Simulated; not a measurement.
A set of 12 reactions (ligand exchange), with CCSD(T)/CBS values in kJ/mol:

```csv
reaction,ΔE
`N[SiH](O)O` + `O[SiH](S)Cl` → `O[SiH](O)S[SiH](O)Cl` + NH₃,-7.8
`[SiH3]C1NCS1` + `O[Si](O)(F)O[SiH3]` → `O[Si](F)(O[SiH3])O[SiH3]` + `C1NCS1`,-113.6
`[SiH3][SiH]1[SiH2]S1` + `[OH][InH][Br]` → `[SiH3][O][InH][Br]` + `[SiH2]1[SiH2]S1`,-95.2
`C[S][Sn][OH]` + H₂S → `[OH][Sn][SH]` + CH₃SH,-1.4
`[F][AlH][SH]` + `CC(C)N` → `CC(C)[NH][AlH][F]` + H₂S,20.4
`CB(Cl)[SiH2]O` + `OC=S` → `O[SiH2]OC=S` + `CBCl`,-129.2
`C[Se]B(Cl)Cl` + `OCC(F)(F)F` → `FC(F)(F)COB(Cl)Cl` + `C[SeH]`,-46.3
`CO[SiH](F)O[SiH2]Cl` + H₂Se → `Cl[SiH2][SeH]` + `CO[SiH](O)F`,59.0
`[SiH3][SiH]1[SiH2]S1` + `OBOCF` → `FCOBO[SiH3]` + `[SiH2]1[SiH2]S1`,-73.0
`[Cl][In]([Cl])[Cl]` + CH₃NH₂ → `C[NH][In]([Cl])[Cl]` + HCl,89.6
`F/C=C(\[SiH3])CF` + `[SiH3][AlH][SH]` → `[SiH3][AlH][S][SiH3]` + `F/C=C\CF`,-60.8
`F[BH][AlH2]` + `N[SiH2]CF` → `FC[SiH2][NH][AlH2]` + `BF`,-178.6
```

Calculated with an electronic-structure code (gas phase, PBE0-D4/def2-TZVP geometries, no zero-point term in ΔE). CCSD(T)/CBS adds triple-zeta CCSD(T) − MP2 to the extrapolated MP2 energy (def2 sets, frozen cores). This one scheme is used for every species. Double bonds are as drawn, so ΔE can hold a change between cis and trans. DFT in def2-TZVPP. B3LYP here is the variant with VWN-RPA as its local correlation; programs differ in this. def2 core potentials past Kr. For Br, In, Se, Sn outer-core shells are correlated without core-valence functions, which leaves a few kJ/mol of doubt a bond. Scalar relativity is left out up to krypton. One conformer a species, not always the lowest. Close contacts that the SMILES don't draw, and that count in the energies: Al···F 2.01 Å in `FC[SiH2][NH][AlH2]`.

Problem. Give the mean, mean absolute and largest difference (level minus CCSD(T)/CBS, kJ/mol) for: PBE-D4, r2SCAN-D4, PBE0-D4, ωB97X-V, ωB97M-V, B2PLYP, PBE, r2SCAN, B3LYP, SCS-MP2/def2-TZVPP, CCSD/def2-TZVPP, SCS-MP2/def2-QZVPP, MP2/CBS(def2), CCSD/CBS(def2). (Estimate.)

Solution. The program gave:
```csv
level,mean,mean absolute,largest
PBE-D4,9.1,12.9,28.9
r2SCAN-D4,2.3,3.6,8.4
PBE0-D4,6.0,9.0,19.0
ωB97X-V,0.8,3.3,-9.3
ωB97M-V,-0.5,2.8,-9.8
B2PLYP,-0.6,4.8,7.7
PBE,9.7,13.2,31.1
r2SCAN,2.5,3.8,9.5
B3LYP,1.7,6.5,18.1
SCS-MP2/def2-TZVPP,-3.5,5.5,-11.8
CCSD/def2-TZVPP,-0.9,4.9,-9.6
SCS-MP2/def2-QZVPP,-3.7,5.0,-11.7
MP2/CBS(def2),-2.5,4.2,-10.7
CCSD/CBS(def2),-0.9,3.1,-5.8
```

The largest T1 diagnostic in the set is 0.018, for `OC=S` (customary mark 0.02).

CCSD(T)/CBS is a level of theory with its own doubt, and the functionals carry their triple-zeta basis error, so these figures describe this set and don't rank the functionals.

Wall times of runs on species here (2 to 15 atoms): PBE-D4/def2-TZVPP single point (45 runs), 0.2 to 16 s each on 2 to 4 threads, plus one NVIDIA H100 GPU for 5 of the runs; B97M-V/def2-TZVPP single point (39 runs), 0.55 to 19 s each on 2 to 4 threads, plus one NVIDIA H100 GPU for 2 of the runs; MP2/def2-QZVPP single point (36 runs), 4.8 to 43 s each on 2 to 4 threads, plus one NVIDIA H100 GPU for 5 of the runs; PBE0-D4/def2-TZVP vibrational analysis (38 runs), 1.5 s to 4 min each on 2 to 4 threads, plus one NVIDIA H100 GPU for one of the runs. They ran on various AMD EPYC, Arm Neoverse and Intel Xeon processors (where recorded). Some hosts and some GPUs were shared, and the program was a development build.
